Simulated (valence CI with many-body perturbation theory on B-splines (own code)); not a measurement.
# Md88+ in brief

Method: valence CI with perturbative core correlation (CI+MBPT): three valence electrons over a frozen Dirac-Fock core [Ne], a basis of 11 s, 11 p, 10 d, 8 f, 5 g, 2 h functions for each j, with the one-electron correlation potential Σ1, the two-electron term Σ2, the three-electron term Σ3, Breit, model QED; selected CI, second order for the rest, scaled by the run's own slope (own B-spline code, finite nucleus).

The last digits are not significant, and no measured levels were compared; by estimate large intervals hold to a few tenths of a per cent, small ones and those within an open d or f shell to about a per cent.

Levels are named by their leading jj configuration (3d3/2^4 stands for four electrons in 3d with j = 3/2), which in mixed levels can hold well under half, so a name can repeat and another be missing.

Rates and lifetimes use the calculated energies. Strong lines usually hold to 10 to 20 %, long lifetimes can be off by a factor of two.

(1) What is the ground level?

(2) Among levels below 7656.6 eV, which E1 lines absorb most strongly from the ground level?

(3) Where does the other parity begin?

(4) Name the longest-lived excited levels whose lifetime is computed, and their main decay.

(5) What is the ionisation energy?

## Answers

(1) (3s^2 3p1/2) J=1/2, composition 100 % 3s2.3p 2P°, g = 0.625.

(2) to (3s^2 3d3/2) J=3/2 at 0.5989 nm, f = 0.909; to (3s 3p1/2 3p3/2) J=1/2 at 0.6134 nm, f = 0.330; to (3s 3p1/2 4p1/2) J=3/2 at 0.1739 nm, f = 0.189.

(3) At (3s 3p1/2^2) J=1/2, 285.9 eV.

(4) (3s 3p3/2 3d5/2) J=9/2 at 4311.7 eV lives 42.1 ps, mostly by M1 to (3s 3p1/2 3d5/2) J=7/2; (3s 3p1/2 3p3/2) J=5/2 at 1975.9 eV lives 25.8 ps, mostly by E1 to (3s^2 3p3/2) J=3/2.

(5) 14785 eV; NIST lists 14800 ± 300 eV (theoretical).

Time and hardware: a run of the calculation behind this took 65 s (wall time) on one thread of Arm Neoverse V1. The host was shared with other jobs.
